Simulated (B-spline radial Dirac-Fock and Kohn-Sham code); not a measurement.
# Fm²⁺ 3d5/2: cross section and angular parameters

System: Fm²⁺, configuration [Rn] 5f12; threshold 4507.3 eV (orbital energy of the model). Method: Dirac-Hartree-Slater photoionisation with a Latter tail; cross sections with all multipoles, angular parameters from the dipole term and its interference with E2. Computed with an atomic code on a B-spline grid.

Input of the calculation (task.json; shells as n, l, electrons):

```json
{"items": [{
  "Z": 100,
  "q": 2,
  "cfg": [[1, 0, 2], [2, 0, 2], [2, 1, 6], [3, 0, 2], [3, 1, 6], [3, 2, 10], [4, 0, 2], [4, 1, 6], [4, 2, 10], [4, 3, 14], [5, 0, 2], [5, 1, 6], [5, 2, 10], [5, 3, 12], [6, 0, 2], [6, 1, 6]],
  "A": 257,
  "rrms": 5.8852,
  "do": "xps",
  "hv": [51.6, 51.7, 59.1, 60, 61.8, 80.6, 150, 230.0, 246.0, 300, 376.0, 541.0, 600, 770.0, 1000, 2130.0, 2440.0, 3170.0, 3900.0, 4000, 4570.0, 4770.0, 5130.0, 5390.0, 5414.7, 5850.0, 5950.0, 8790.0, 9060.0, 12000]
}]}
```

Command: `python xray2_run.py task.json out`

For linearly polarised light dσ/dΩ = σ/(4π) [1 + β P₂(cos θ) + (δ + γ cos²θ) sin θ cos φ], with θ from the polarisation vector and φ the angle between the beam and the projection of the electron momentum on the plane normal to the polarisation.

```
hν (eV)  σ (kb)      β       γ       δ
   4570     209  0.414  -0.028   0.026
   4770     185  0.518  -0.237  -0.068
   5130     151  0.771  -0.377  -0.050
   5390     132  0.887  -0.388  -0.028
 5414.7     130  0.896  -0.387  -0.026
   5850     105  1.019  -0.331   0.006
   5950     100  1.040  -0.312   0.012
   8790       ?      ?       ?       ?
   9060    28.7  1.251   0.453   0.108
  12000    11.8  1.242   1.042   0.159
```

**Question.** Give the values at 8790 eV.

**Answer.** σ = 31.5 kb, β = 1.247, γ = 0.390, δ = 0.103.
